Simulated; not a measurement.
The numbers below are computed, except where a source is named.
Species: the fermium ion Fm65+. Configuration: [Ar] 3d10 4s2 4p5 (the NIST ground configuration).

Code: a radial shooting solver on a logarithmic mesh with Libxc functionals. Model: Dirac Kohn-Sham, PBE, spin-unpolarised, spherical densities, point nucleus; open shells fill j = l - 1/2 first.

Energy parts (eV):
| part | energy |
|---|---|
| total | -850671.57 |
| kinetic | 1131350.97 |
| electron-nucleus | -2109472.87 |
| Hartree | 138208.98 |
| exchange-correlation | -10758.65 |

Orbitals (lengths in bohr, moments of r in powers of bohr):
[
 {"orbital": "1s1/2", "occ.": "2", "eigenvalue (eV)": "-146653.0", "<1/r>": "145.0", "<r^2>": "0.0002039"},
 {"orbital": "2s1/2", "occ.": "2", "eigenvalue (eV)": "-31562.60", "<1/r>": "37.41", "<r^2>": "0.002955"},
 {"orbital": "2p1/2", "occ.": "2", "eigenvalue (eV)": "-30642.79", "<1/r>": "37.19", "<r^2>": "0.001997"},
 {"orbital": "2p3/2", "occ.": "4", "eigenvalue (eV)": "-24772.15", "<1/r>": "25.16", "<r^2>": "0.003146"},
 {"orbital": "3s1/2", "occ.": "2", "eigenvalue (eV)": "-11002.20", "<1/r>": "13.65", "<r^2>": "0.01872"},
 {"orbital": "3p1/2", "occ.": "2", "eigenvalue (eV)": "-10602.61", "<1/r>": "13.50", "<r^2>": "0.01663"},
 {"orbital": "3p3/2", "occ.": "4", "eigenvalue (eV)": "-9169.730", "<1/r>": "10.31", "<r^2>": "0.02215"},
 {"orbital": "3d3/2", "occ.": "4", "eigenvalue (eV)": "-8591.003", "<1/r>": "10.18", "<r^2>": "0.01632"},
 {"orbital": "3d5/2", "occ.": "6", "eigenvalue (eV)": "-8311.929", "<1/r>": "9.599", "<r^2>": "0.01773"},
 {"orbital": "4s1/2", "occ.": "2", "eigenvalue (eV)": "-5308.471", "<1/r>": "6.487", "<r^2>": "0.07318"},
 {"orbital": "4p1/2", "occ.": "2", "eigenvalue (eV)": "-5130.498", "<1/r>": "6.390", "<r^2>": "0.07071"},
 {"orbital": "4p3/2", "occ.": "3", "eigenvalue (eV)": "-4635.802", "<1/r>": "5.268", "<r^2>": "0.08679"},
 {"orbital": "4d3/2", "occ.": "0", "eigenvalue (eV)": "-4381.764", "<1/r>": "5.148", "<r^2>": "0.07900"},
 {"orbital": "4d5/2", "occ.": "0", "eigenvalue (eV)": "-4283.576", "<1/r>": "4.940", "<r^2>": "0.08318"},
 {"orbital": "5s1/2", "occ.": "0", "eigenvalue (eV)": "-3114.209", "<1/r>": "3.745", "<r^2>": "0.2067"}
]

The highest occupied level is 4p3/2 at -4635.8 eV. The density falls to 0.001 e/bohr^3 at r = 0.71 bohr. For comparison, the ionisation energy in NIST's Atomic Spectra Database is 4670 eV (theoretical). In exact Kohn-Sham theory the highest level is minus the ionisation energy, but local and semilocal functionals leave it too shallow, through self-interaction and a potential that decays too fast; potentials with the right tail come closer.

Beside tabulated values, note that spin-unpolarised runs miss the spin-polarisation part of the exchange energy of open shells.

The run behind this took 0.13 s of wall time on one thread (processor not recorded).
